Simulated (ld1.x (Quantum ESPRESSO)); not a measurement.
Th (Z = 90), TM semilocal: configuration errors across variants

ld1.x (Quantum ESPRESSO) 7.5 input, shortened:

```
&input
   title='Th', zed=90., rel=1, dft='PBE', iswitch=3,
   config='[Rn] 5f0 6d2 7s2 7p0'
 /
 &inputp
   pseudotype=1, tm=.true., lloc=0,
   nlcc=.true., rcore=0.70
 /
4
7P  2  1   0.00   0.00  3.15  3.15  0.0
6D  3  2   2.00   0.00  3.00  3.00  0.0
5F  4  3   0.00   0.00  1.35  1.35  0.0
7S  1  0   2.00   0.00  3.45  3.45  0.0
 &test
   configts(1)='5f0 6d2 7s2 7p0'
 /
```

All-electron excitation energies from the reference (eV): (1) 5f0 6d2 7s1 7p0 6.886; (2) 5f0 6d2 7s0 7p0 19.069; (3) 5f0 6d1 7s0 7p0 37.887; (4) 5f0 6d2 7s1.5 7p0 2.812; (5) 5f0 6d1 7s2 7p0 6.201; (6) 5f0 6d3 7s0 7p0 7.799.

In the semilocal form every listed channel keeps its own potential, so the choice of the local channel does not act on these tests. It acts once the file is put into the separable form.

A semilocal file is local in each channel, so a ghost entry of none says nothing of the separable form that plane-wave codes build from it.

Tests that are not counted but printed errors over 1 eV. “base”: 5f0 6d2 7s0 7p1 (solver errors, printed error -49.0 eV). “wave 6d (bound): rc 3.00 bohr becomes 6d (bound): rc 1.92 bohr”: 5f0 6d2 7s0 7p1 (solver errors, printed error -42.9 eV). “wave 7p (bound): rc 3.15 bohr becomes 7p (bound): rc 2.14 bohr”: 5f0 6d2 7s0 7p1 (solver errors, printed error -2.1 eV). “wave 7s (bound): rc 3.45 bohr becomes 7s (bound): rc 2.82 bohr”: 5f0 6d2 7s0 7p1 (solver errors, printed error -38.8 eV). “core correction a·sin(br)/r model core inside 1.06 bohr”: 5f0 6d2 7s0 7p1 (solver errors, printed error -49.2 eV).

3 further variants failed, have other tests or another functional or relativity, and are left out.

A true bound ghost makes a file unfit for plane-wave use even where its test errors are small: the radial tests pick states by their node count and pass the ghost by. Where a test does run into it, the solver fails or the error is huge.

Errors AE − PS in meV (a dash: test not solved or not reliable):

```tsv
change	(1)	(2)	(3)	(4)	(5)	(6)	bound ghosts
base	-9.3	-59	-248	-2.3	-39	-69	none
wave 6d (bound): rc 3.00 bohr becomes 6d (bound): rc 1.92 bohr	-9.4	-59	-246	-2.3	-38	-70	none
wave 7p (bound): rc 3.15 bohr becomes 7p (bound): rc 2.14 bohr	-9.3	-59	-248	-2.3	-39	-69	p
wave 7s (bound): rc 3.45 bohr becomes 7s (bound): rc 2.82 bohr	-5.0	-59	-300	-1.2	-3.6	-41	none
core correction a·sin(br)/r model core inside 1.06 bohr	-9.3	-59	-248	-2.3	-39	-69	none
local potential the d channel	-9.3	-59	-248	-2.3	-39	-69	none
wave 5f (bound): rc 1.35 bohr becomes 5f (bound): rc 1.72 bohr	-9.3	-59	-248	-2.3	-39	-69	none
```

(1) Give the same row for: all radii but the core radius scaled by about 1.21 (s 4.20, p 3.82, d 3.64, f 1.64 bohr).

Answers

(1) -8.9, -65, -283, -2.1, -29, -61; bound ghosts: none.

Time and hardware: 8 timed runs behind this took 2.2 to 2.4 s of wall time each (median 2.3 s), on one thread (processor not recorded).
